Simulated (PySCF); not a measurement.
A GIAO shielding run with PySCF 2.14 (density fitting, non-relativistic, gas phase) on `CCN1[SiH2]CN[Si@H]1C`, C4H14N2Si2:

```
$ OMP_NUM_THREADS=1 python probes_run.py task.json out

{"job": {"kind": "nmr", "xc": "PBE0", "basis": "pcSseg-1"}, "charge": 0, "multiplicity": 1}
C      2.332106     0.852551    -1.092122
C      1.610550     0.775787     0.250597
N      0.468548    -0.102513     0.216005
Si     0.593878    -1.798206     0.476965
C     -1.247919    -2.220720     0.240180
N     -1.969494    -0.967510     0.161776
Si    -1.103399     0.427662    -0.322408
C     -1.717855     1.969516     0.584033
H      1.652655     1.218360    -1.857331
H      3.185832     1.523156    -1.025247
H      2.679004    -0.136360    -1.381327
H      1.279554     1.777772     0.538825
H      2.309620     0.417141     1.012498
H      1.095762    -2.068001     1.829363
H      1.418285    -2.509873    -0.512911
H     -1.390608    -2.817294    -0.668644
H     -1.641055    -2.816848     1.067761
H     -2.953402    -1.070954    -0.026928
H     -1.071977     0.690477    -1.780783
H     -1.130994     2.837302     0.303267
H     -2.749353     2.179030     0.324060
H     -1.660148     1.858910     1.661523
```

Hardware: 1 thread of an Arm Neoverse V1, shared host. The job also computes population analyses, field gradients, ring-centre shieldings.

**Question.** How large is the calculation?

**Answer.** 80 electrons, 220 basis functions and 1178 auxiliary functions.

**Question.** How long does it take, and how much memory does it need?

**Answer.** 62 s of wall time, with 14 SCF cycles and 4 response iterations; peak memory 1 GiB. Times on a shared host scatter by some tens of per cent.
